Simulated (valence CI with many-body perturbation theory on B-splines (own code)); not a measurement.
# Rf91+ in brief

Calculated by valence CI with perturbative core correlation (CI+MBPT): three valence electrons over a frozen Dirac-Fock core [Ne], radial functions for each j: 9 s, 9 p, 8 d, 6 f, 3 g, 1 h, with the one-electron correlation potential Σ1 (screened to all orders), the two-electron term Σ2, the three-electron term Σ3, Breit, model QED; selected single and double excitations, second order for the rest, scaled by the run's own slope (own B-spline code, finite nucleus).

The last digits are not significant, and no measured levels were compared; by estimate large intervals hold to a few tenths of a per cent, small ones and those within an open d or f shell to about a per cent.

Levels are named by their leading jj configuration (3d3/2^4 stands for four electrons in 3d with j = 3/2), which in mixed levels can hold well under half, so a name can repeat and another be missing.

Rates and lifetimes use the calculated energies. Strong lines usually hold to 10 to 20 %, long lifetimes can be off by a factor of two.

What is the ground level?

(3s^2 3p1/2) J=1/2, composition 100 % 3s2 3p 2P°, g = 0.622.

What are the static dipole polarisabilities of the lowest levels?

(3s^2 3p1/2) J=1/2 0.000416 bohr³, of which the core gives 8.89e-06.

How well does LS coupling describe the low levels?

Among the lowest 20 levels the leading LS term, summed over configurations, holds 60 % on average. For single configurations the figures are 56 % in LS and 92 % in jj coupling. Terms mix most in the J = 5/2 level at 3350.1 eV, where the leading one holds 37 %.

Among levels below 4855.7 eV, which E1 lines absorb most strongly from the ground level?

to (3s^2 3d3/2) J=3/2 at 0.5218 nm, f = 0.973; to (3s 3p1/2 3p3/2) J=1/2 at 0.5329 nm, f = 0.348; to (3s 3p1/2 3p3/2) J=3/2 at 0.5389 nm, f = 0.0743.

Where does the other parity begin?

At (3s 3p1/2^2) J=1/2, 299.7 eV.

What is the ionisation energy?

15985 eV; NIST lists 16000 ± 300 eV (theoretical).

Time and hardware: the run behind this needed 16 s on one thread of Arm Neoverse V1. The host was shared, so the time is rough.
